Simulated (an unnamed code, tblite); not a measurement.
Cost and result up the ladder for [CrO(cat)2]- (C12H8CrO5⁻) (26 atoms). Charge -1, multiplicity 2. Geometry: PBE-D4/def2-SVP.

```tsv
atom	x (Å)	y (Å)	z (Å)
Cr1	0.951	0.497	0.057
O2	2.337	1.223	0.142
O3	-0.285	1.729	-0.650
C4	-1.035	2.339	0.275
C5	-1.954	3.374	0.036
C6	-2.682	3.905	1.122
C7	-2.498	3.405	2.422
C8	-1.582	2.361	2.669
C9	-0.849	1.831	1.595
O10	0.042	0.837	1.671
H11	-2.086	3.748	-0.991
H12	-3.402	4.720	0.944
H13	-3.075	3.830	3.259
H14	-1.427	1.952	3.679
O15	1.193	-1.255	0.703
C16	1.353	-2.173	-0.256
C17	1.653	-3.530	-0.054
C18	1.780	-4.376	-1.176
C19	1.598	-3.876	-2.476
C20	1.284	-2.516	-2.687
C21	1.168	-1.665	-1.577
O22	0.869	-0.362	-1.617
H23	1.790	-3.902	0.973
H24	2.022	-5.441	-1.027
H25	1.698	-4.550	-3.341
H26	1.137	-2.105	-3.697
```

The unnamed code on 2 threads of AMD EPYC 7R13 on a shared host and a share (18 GiB) of an NVIDIA H100 80GB HBM3; xTB runs through tblite. Times are rough, summed over both states, and most runs start from the orbitals of an earlier one. PBE0-D4/def2-TZVP serves as the yardstick here, not as an exact answer. Differences are given only for rows in sets of like size (and for xTB, whose basis is part of the method), since another set adds its own error. The other state is a quartet at its own geometry.

The xTB rows come from tblite. HSE06 is defined as in plane-wave codes, on full-range PBE exchange. Correlated methods freeze 22 core orbitals; core or outer-core shells of Cr are correlated, in sets that lack core-valence functions. The rows differ in basis, and correlated rows in double-zeta sets carry the largest basis error. Single mean-field runs in def2-TZVP are fitted with def2-universal-jkfit.

Run but left out: HF/STO-3G, HF/def2-SVP, B2PLYP/def2-TZVP, MP2/def2-SVP (doublet: ⟨S²⟩ 0.94 to 3.35, where a pure state has 0.75).

Correlated methods converge slowly with the basis, most of all in double-zeta sets.

xTB has no spin-polarisation term.

```csv
level,functions,wall time
GFN2-xTB,85,-
GFN1-xTB,93,-
RPA@PBE/def2-SVP,309,24 s
HSE06-D4/def2-TZVP,620,30 s
PBE-D4/def2-TZVP (with forces),620,31 s
PBE0-D4/def2-TZVP (with forces),620,31 s
r2SCAN-D4/def2-TZVP,620,33 s
BHLYP-D4/def2-TZVP,620,37 s
```

**Question.** Estimate what each level gives for the quartet − doublet (eV).

**Answer.** 
```csv
level,quartet − doublet (eV),difference from PBE0-D4/def2-TZVP (eV),remarks
GFN2-xTB,2.34,1.45,–
GFN1-xTB,1.70,0.81,–
RPA@PBE/def2-SVP,0.95,–,–
HSE06-D4/def2-TZVP,0.86,-0.04,–
PBE-D4/def2-TZVP (with forces),1.36,0.46,HOMO above zero (quartet)
PBE0-D4/def2-TZVP (with forces),0.89,0.00,–
r2SCAN-D4/def2-TZVP,1.14,0.24,–
BHLYP-D4/def2-TZVP,0.23,-0.66,"spin-contaminated (⟨S²⟩ 0.87) (doublet), spin-contaminated (⟨S²⟩ 3.93) (quartet)"
```
